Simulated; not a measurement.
Values are calculated unless marked as measured or tabulated.
Dy+, 65 electrons, occupied as [Xe] 4f10 6s1 (the NIST ground configuration). Level of theory: Dirac Kohn-Sham, PBE, spin-unpolarised, spherical densities, finite nucleus; open shells fill j = l - 1/2 first; Fermi nuclear charge, rms radius 5.2218 fm (a radial shooting solver on a logarithmic mesh with Libxc functionals).

Spin-orbit splittings of the eigenvalues, e(l+1/2) - e(l-1/2), with zeta = 2 splitting/(2l+1) and mean radii in bohr:

| shell | occ. | splitting (eV) | zeta (eV) | <r> j=l-1/2 | <r> j=l+1/2 |
|---|---|---|---|---|---|
| 2p | 6 | 800.2 | 533.5 | 0.07438 | 0.08143 |
| 3p | 6 | 166.2 | 110.8 | 0.2238 | 0.2371 |
| 3d | 10 | 36.29 | 14.52 | 0.2096 | 0.2138 |
| 4p | 6 | 37.12 | 24.75 | 0.5405 | 0.5710 |
| 4d | 10 | 6.719 | 2.688 | 0.6037 | 0.6146 |
| 4f | 10 | 0.8758 | 0.2502 | 0.8665 | 0.8870 |
| 5p | 6 | 4.684 | 3.123 | 1.471 | 1.577 |

Time and hardware: the calculation behind this needed 0.23 s on one thread (processor not recorded).
